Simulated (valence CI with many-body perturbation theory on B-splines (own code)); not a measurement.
**Bh XXVII: what each term of the Hamiltonian does**

Calculated by relativistic CI+MBPT: three valence electrons over a frozen Dirac-Fock core [Xe] 4f14 5d10, radial functions for each j: 8 s, 8 p, 9 d, 9 f, 6 g, 3 h, 2 i, with the one-electron correlation potential Σ1 (screened to all orders), the two-electron term Σ2, the three-electron term Σ3, Breit, model QED; selected single and double excitations, second order for the rest (own B-spline code, finite nucleus).

The last digits are not significant, and no measured levels were compared; by estimate large intervals hold to a few tenths of a per cent, small ones and those within an open d or f shell to about a per cent. Core correlation moves these levels by up to 8100 cm⁻¹, and in measured spectra 5 to 20 % of such shifts remained as error; rates that hang on mixing are uncertain with them. The start configuration was taken from a lighter ion of the sequence.

Each rung adds one term. CI alone is the Dirac-Coulomb CI over the frozen core; QED comes last and gives the full result, which names the levels. Energies are above (5f5/2^2 6s) J=7/2 on the same rung, in cm⁻¹.

Levels are named by their leading jj configuration (3d3/2^4 stands for four electrons in 3d with j = 3/2), which in mixed levels can hold well under half, so a name can repeat and another be missing. Letters in brackets count levels of one name in rising energy.

```tsv
Level	CI alone
(5f5/2^3) J=9/2	19811
(5f5/2^2 6s) J=9/2	7624
(5f5/2^2 6s) J=3/2	14655
(5f5/2 6s^2) J=5/2	6291
(5f5/2^2 6s) J=5/2	20655
(5f5/2^3) J=3/2	43535
(5f5/2^3) J=5/2	60018
(5f5/2^2 5f7/2) J=11/2 [a]	60842
(5f5/2 5f7/2 6s) J=11/2 [a]	48236
(5f5/2 5f7/2 6s) J=9/2 [a]	51533
(5f5/2 5f7/2 6s) J=7/2 [a]	53588
(5f5/2^2 6s) J=1/2	57245
(5f5/2^2 5f7/2) J=9/2 [a]	74731
(5f5/2 5f7/2 6s) J=9/2 [b]	60563
(5f5/2 5f7/2 6s) J=5/2 [a]	62625
(5f5/2 5f7/2 6s) J=7/2 [b]	64855
```

Question: What do these energies become with core correlation, Breit and QED?

Answer: (5f5/2^3) J=9/2 4191 (-15620); (5f5/2^2 6s) J=9/2 8491 (+866); (5f5/2^2 6s) J=3/2 14462 (-192); (5f5/2 6s^2) J=5/2 19907 (+13616); (5f5/2^2 6s) J=5/2 20949 (+294); (5f5/2^3) J=3/2 27502 (-16032); (5f5/2^3) J=5/2 44971 (-15047); (5f5/2^2 5f7/2) J=11/2 [a] 45994 (-14848); (5f5/2 5f7/2 6s) J=11/2 [a] 49448 (+1213); (5f5/2 5f7/2 6s) J=9/2 [a] 52642 (+1109); (5f5/2 5f7/2 6s) J=7/2 [a] 54557 (+969); (5f5/2^2 6s) J=1/2 56148 (-1097); (5f5/2^2 5f7/2) J=9/2 [a] 59674 (-15057); (5f5/2 5f7/2 6s) J=9/2 [b] 62095 (+1532); (5f5/2 5f7/2 6s) J=5/2 [a] 63395 (+771); (5f5/2 5f7/2 6s) J=7/2 [b] 66453 (+1598).

Question: How does the ionisation energy move along the ladder, and which term matters most?

Answer: CI alone 647.93, + Σ1 651.19, + Σ2 652.53, + Σ3 652.48, + Breit 651.81, + QED 651.26 eV. The largest step is Σ1, 3.26 eV.

The run behind this took 3.4 min of wall time on one thread of Intel Xeon Platinum 8375C (Ice Lake). The host was shared, so the time is rough.
